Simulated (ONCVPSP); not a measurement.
## revPBE ONCV dataset for At (Z = 85), scalar-relativistic all-electron reference.

ONCVPSP 4.0.1 input, shortened (lines: element, Z, core and valence counts, functional; n l f; lmax; l rc ep ncon nbas qcut; lloc lpopt rc5 dvloc0; l nproj debl; icmod fcfact rcfact), revPBE, scalar-relativistic:

```
  At 85.00   13    2  -102130      upf
    1    0    2.00
    2    0    2.00
    2    1    6.00
    3    0    2.00
    3    1    6.00
    3    2   10.00
    4    0    2.00
    4    1    6.00
    4    2   10.00
    4    3   14.00
    5    0    2.00
    5    1    6.00
    5    2   10.00
    6    0    2.00
    6    1    5.00
    2
    0    1.80    0.00    4    7    2.90
    1    1.90    0.00    3    7    3.50
    2    1.75    0.14    4    7    6.20
    4    4    1.70    3.00
    0    1    0.50
    1    2    2.90
    2    2    4.00
    3    5.75    1.00
```

All-electron outer shells of the reference configuration (revPBE, scalar-relativistic, ld1.x):

```
shell  level (eV)  outermost node (bohr)  outermost maximum (bohr)
   5p     -116.79                   0.46                      0.82
   5d      -39.58                   0.49                      0.97
   6s      -19.31                   0.93                      1.72
   6p       -6.62                   1.07                      2.19
```

Task: Is a potential produced?

Result: No. ONCVPSP 4.0.1 stopped with "ERROR pspot: first pseudo wave function has node, program will stop": the optimised pseudo-wave of the first projector has a node, so the radial equation cannot be inverted for a potential. It happened in the d channel.

Run time: the ONCVPSP run behind this lasted 1 s of wall time on one thread (processor not recorded).
